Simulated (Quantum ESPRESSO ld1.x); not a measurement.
Results of a calculation; reference values are marked as such.
All-electron atom: Fr V in [Hg] 6p2.5 7s0.5 (fractional occupations, a model configuration).

Code: ld1.x of Quantum ESPRESSO 7.5. Model: scalar-relativistic Kohn-Sham, LDA (Slater exchange, Perdew-Wang correlation), spin-polarised, spherical densities, point nucleus; open shells are filled with parallel spins first.

Energy parts (eV):
| part | energy |
|---|---|
| total | -659659.9 |
| kinetic | 759935.1 |
| electron-nucleus | -1654357.6 |
| Hartree | 246029.4 |
| exchange-correlation | -11266.8 |

Orbitals (lengths in bohr, moments of r in powers of bohr; <r^-3> diverges for s and p1/2; r(max) is where P^2 peaks; r(90%) holds 90 % of the orbital's charge):
orbital,occ.,eigenvalue (eV),r(max),r(90%),<1/r>,<r^-3>
1s up,1,-101387,0.0090,0.0273,111.5,-
1s down,1,-101387,0.0090,0.0273,111.5,-
2s up,1,-18584.2,0.053,0.0970,26.23,-
2s down,1,-18584.2,0.053,0.0970,26.23,-
2p up,3,-15715.3,0.044,0.0935,22.50,37590
2p down,3,-15715.2,0.044,0.0935,22.50,37590
3s up,1,-4616.46,0.149,0.236,9.701,-
3s down,1,-4616.40,0.149,0.236,9.701,-
3p up,3,-3808.38,0.150,0.245,8.635,8919
3p down,3,-3808.31,0.150,0.245,8.635,8918
3d up,5,-3047.29,0.122,0.230,8.063,1039
3d down,5,-3047.22,0.122,0.230,8.063,1039
4s up,1,-1148.82,0.331,0.501,4.211,-
4s down,1,-1148.73,0.331,0.501,4.211,-
4p up,3,-884.386,0.353,0.543,3.746,2273
4p down,3,-884.281,0.353,0.543,3.746,2273
4d up,5,-598.403,0.356,0.581,3.380,237.9
4d down,5,-598.289,0.356,0.581,3.380,237.9
4f up,7,-287.734,0.313,0.622,3.020,51.14
4f down,7,-287.614,0.313,0.621,3.020,51.15
5s up,1,-264.873,0.702,1.06,1.847,-
5s down,1,-264.620,0.702,1.06,1.848,-
5p up,3,-186.393,0.779,1.21,1.593,490.6
5p down,3,-186.100,0.779,1.21,1.595,491.3
5d up,5,-100.244,0.907,1.51,1.279,38.94
5d down,5,-99.7121,0.907,1.50,1.285,39.31
6s up,1,-68.9261,1.55,2.36,0.7783,-
6s down,1,-67.0629,1.54,2.35,0.7857,-
6p up,2.5,-50.0720,1.82,2.83,0.6443,83.89
6p down,0,-47.9330,1.82,2.83,0.6465,85.00
6d up,0,-30.2325,2.43,3.82,0.4774,5.647
6d down,0,-28.3172,2.45,3.91,0.4664,5.289
7s up,0.5,-28.2602,3.26,4.67,0.3853,-
7s down,0,-26.9568,3.29,4.77,0.3752,-
7p up,0,-22.2449,3.86,5.48,0.3290,24.97
7p down,0,-21.2683,3.92,5.63,0.3192,23.27

The highest occupied level is 7s up at -28.260 eV. The configuration is held as typed, so some empty levels lie below it. The density falls to 0.001 e/bohr^3 at r = 4.00 bohr.

Time and hardware: the calculation behind this took 1.1 s of wall time on one thread (processor not recorded).
